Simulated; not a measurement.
Problem. Coulomb parameter of the 5f shell of the mendelevium ion Md3+ in the model configuration [Rn] 5f10 6d2, as a second difference U = [E(n + 0.5) + E(n - 0.5) - 2 E(n)] / (0.5)^2 with all orbitals relaxed. "Bare": the charge of the atom changes with n. "Screened": the 6d shell takes up the change at fixed total charge, which measures U(5f,5f) + U(6d,6d) - 2 U(5f,6d). Calculated with a radial shooting solver on a logarithmic mesh with Libxc functionals: scalar-relativistic Kohn-Sham, r2SCAN, spin-unpolarised, spherical densities, finite nucleus; meta-GGA in the generalised Kohn-Sham scheme; Fermi nuclear charge, rms radius 5.89 fm (estimated from 0.836 A^(1/3) + 0.57 fm). Estimate both.

Solution. U(bare) = 16.803 eV, U(screened by 6d) = 3.504 eV, against the Slater integral F0(5f,5f) = 25.202 eV with frozen orbitals.

Run times: 5 timed runs behind this took 0.18 to 0.23 s of wall time each (median 0.2 s), on one thread (processor not recorded).
